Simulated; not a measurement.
Stepwise reaction of `O=C1O[SiH2]1` with hydrogen fluoride, as a gas-phase model of exchange steps in deposition or etching. ΔE in kJ/mol; ΔG adds harmonic PBE0-D4 terms to CCSD(T)/CBS, at 1 bar.

Isolated molecules relaxed with PBE0-D4/def2-TZVP; ΔE leaves out vibrations. CBS: MP2 limit from def2 TZ/QZ plus the TZ coupled-cluster correction, frozen cores. This one scheme is used for every species. DFT in def2-TZVPP. B3LYP here is the variant with VWN-RPA as its local correlation; programs differ in this.

```csv
step,reaction,PBE-D4,B3LYP-D4,ωB97M-V,CCSD(T)/CBS,ΔG(600 K)
1,`O=C1O[SiH2]1` + H–F → `O=C1O[SiH]1F` + H₂,-116.6,-124.6,-125.8,-121.1,-118.5
```

Give the row of step 2, `O=C1O[SiH]1F` + H–F → `O=C1O[Si]1(F)F` + H₂. (Estimate.)

The program gave:
```tsv
step	reaction	PBE-D4	B3LYP-D4	ωB97M-V	CCSD(T)/CBS	ΔG(600 K)
2	`O=C1O[SiH]1F` + H–F → `O=C1O[Si]1(F)F` + H₂	-115.7	-122.8	-123.4	-119.8	-117.2
```

By hand: ΔE of the 2 steps together at CCSD(T)/CBS.

(-121.1) + (-119.8) = -240.9 kJ/mol, or -120.4 kJ/mol a step.

In ΔE the steps differ by no more than 1.3 kJ/mol. All are downhill at CCSD(T)/CBS. ΔG lies between -118.5 and -117.2 kJ/mol a step. PBE-D4 differs from CCSD(T)/CBS by 4.1 to 4.5 kJ/mol a step. Isolated molecules leave out the surface, adducts and barriers. Largest T1 diagnostic: 0.019.

Wall times of runs on species here (2 to 6 atoms): PBE-D4/def2-TZVPP single point (5 runs), 0.1 to 2.7 s each; B3LYP-D4/def2-TZVPP single point (5 runs), 0.1 to 4.5 s each; PBE0-D4/def2-TZVP relaxation (5 runs), 0.15 to 42 s each; PBE0-D4/def2-TZVP vibrational analysis (5 runs), 0.15 s to 2 min each. They ran on 2 threads of Arm Neoverse V1 (where recorded). Some hosts were shared with other jobs. The program was a development build.
